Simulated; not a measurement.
A set of 12 reactions (hydrogenolysis), with CCSD(T)/CBS values in kJ/mol:

| reaction | ΔE |
| --- | --- |
| `CO[SiH](Cl)I` + H₂ → `CO[SiH2]Cl` + HI | 67.0 |
| `C#C[CH](O)[GeH3]` + H₂ → `O[CH2][GeH3]` + `C#C` | -35.2 |
| `N=[C](O)[GaH2]` + H₂ → `N=CO` + `[GaH3]` | -24.8 |
| `N=C(Cl)C=S` + H₂ → `N=CCl` + `C=S` | -25.2 |
| `C[BH][AlH2]` + H₂ → `BC` + `[AlH3]` | -49.8 |
| `C#C[SiH2]C[SiH3]` + H₂ → `C#C[SiH3]` + `C[SiH3]` | -12.0 |
| `FC(S)[SeH]` + H₂ → H₂Se + `FCS` | -70.8 |
| `F[SiH2]CS` + H₂ → `C[SiH2]F` + H₂S | -80.0 |
| `COC1(O)BC1` + H₂ → `OC1BC1` + CH₃OH | -55.3 |
| `C=NB(O)F` + H₂ → `OBF` + `C=N` | 33.2 |
| `N[SiH2][GeH2][NH2]` + H₂ → `[NH2][GeH3]` + `N[SiH3]` | -9.5 |
| `C[SiH2][GaH2]` + H₂ → `[GaH3]` + `C[SiH3]` | -3.6 |

Gas-phase electronic energies from the program, PBE0-D4/def2-TZVP geometries. CCSD(T)/CBS is the MP2 limit (def2-TZVPP, def2-QZVPP) plus CCSD(T) − MP2 in def2-TZVPP, frozen cores. This one scheme is used for every species. Functionals use def2-TZVPP. Elements past krypton have def2 core potentials. For Ga, Ge, I, Se outer-core shells are correlated without core-valence functions, which leaves a few kJ/mol of doubt a bond. Scalar relativity is left out up to krypton. One conformer a species, not always the lowest.

Give the mean, mean absolute and largest difference (level minus CCSD(T)/CBS, kJ/mol) for: PBE-D4, r2SCAN-D4, PBE0-D4, ωB97M-V, B2PLYP, PBE, PBE0, HF/def2-TZVPP, CCSD/def2-TZVPP, CCSD(T)/def2-TZVPP, SCS-MP2/def2-QZVPP, HF/CBS(def2), MP2/CBS(def2), CCSD/CBS(def2). (Estimate.)

The calculation gave: 
```json
{"level": "PBE-D4", "mean": "7.7", "mean absolute": "7.7", "largest": "15.3"}
{"level": "r2SCAN-D4", "mean": "4.2", "mean absolute": "4.9", "largest": "11.2"}
{"level": "PBE0-D4", "mean": "1.5", "mean absolute": "3.9", "largest": "-8.0"}
{"level": "ωB97M-V", "mean": "-2.6", "mean absolute": "3.6", "largest": "-7.2"}
{"level": "B2PLYP", "mean": "-6.4", "mean absolute": "6.4", "largest": "-11.3"}
{"level": "PBE", "mean": "1.2", "mean absolute": "4.9", "largest": "9.7"}
{"level": "PBE0", "mean": "-4.3", "mean absolute": "5.2", "largest": "-12.7"}
{"level": "HF/def2-TZVPP", "mean": "-28.8", "mean absolute": "28.8", "largest": "-36.6"}
{"level": "CCSD/def2-TZVPP", "mean": "-8.7", "mean absolute": "8.7", "largest": "-16.9"}
{"level": "CCSD(T)/def2-TZVPP", "mean": "-2.9", "mean absolute": "3.3", "largest": "-11.3"}
{"level": "SCS-MP2/def2-QZVPP", "mean": "-2.6", "mean absolute": "3.0", "largest": "-8.5"}
{"level": "HF/CBS(def2)", "mean": "-29.4", "mean absolute": "29.4", "largest": "-37.7"}
{"level": "MP2/CBS(def2)", "mean": "5.7", "mean absolute": "6.2", "largest": "15.4"}
{"level": "CCSD/CBS(def2)", "mean": "-5.8", "mean absolute": "5.8", "largest": "-9.4"}
```

The largest T1 diagnostic in the set is 0.016, for `C=S` (customary mark 0.02).

CCSD(T)/CBS is a level of theory with its own doubt, and the functionals carry their triple-zeta basis error, so these figures describe this set and don't rank the functionals.

Wall times of runs on species here (2 to 13 atoms): PBE0-D4/def2-TZVPP single point (35 runs), 0.05 to 7 s each on 2 to 4 threads; r2SCAN-D4/def2-TZVPP single point (35 runs), 0.2 to 11 s each on 2 to 4 threads; wB97M-V/def2-TZVPP single point (35 runs), 0.15 to 24 s each on 2 to 4 threads; CCSD(T)/def2-TZVPP single point (35 runs), 0.1 s to 8 min each on 2 to 4 threads, plus one NVIDIA H100 GPU for one of the runs; CCSD(T)/def2-QZVPP single point (14 runs), 0.15 s to 9.2 min each on 2 to 4 threads, plus one NVIDIA H100 GPU for one of the runs; PBE0-D4/def2-TZVP vibrational analysis (31 runs), 0.15 s to 4.9 min each on 2 to 4 threads. They ran on various AMD EPYC, Arm Neoverse and Intel Xeon processors (where recorded). Some hosts and some GPUs were shared, and the program was a development build.
